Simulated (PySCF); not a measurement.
## Fr⁶⁸⁺: ionisation energy

Fr⁶⁸⁺ [Ar] 3d1 [3d3/2^1, M_J = 3/2] → Fr⁶⁹⁺ [Ar], as a difference of total energies. Calculation: PySCF 2.14, in an uncontracted even-tempered set (15 s from 24 bohr⁻², ratio 2.8; 13 p from 31 bohr⁻², ratio 2.8; 8 d from 31 bohr⁻², ratio 2.8; 3 f from 95 bohr⁻², ratio 3); the two-component X2C-1e Hamiltonian. Correlated levels: [Ne] frozen; the 72 highest virtual spinors dropped. "Screened" scales the spin-orbit matrix elements by Boettger's factors to mimic the two-electron term; Breit and QED terms are absent.

```json
{"method": "GHF (spin-free)", "ionisation energy (eV)": "7928.4"}
{"method": "GMP2 (spin-free)", "ionisation energy (eV)": "7928.0"}
{"method": "GHF (screened spin-orbit)", "ionisation energy (eV)": "8027.0"}
{"method": "GMP2 (screened spin-orbit)", "ionisation energy (eV)": "8026.6"}
```

Breit and QED terms and the two-electron picture change are absent.

The spin-free rows lack the spin-orbit shift.

For comparison: 8020 ± 50 eV (theoretical estimate listed by NIST; NIST Atomic Spectra Database, ionization energies).
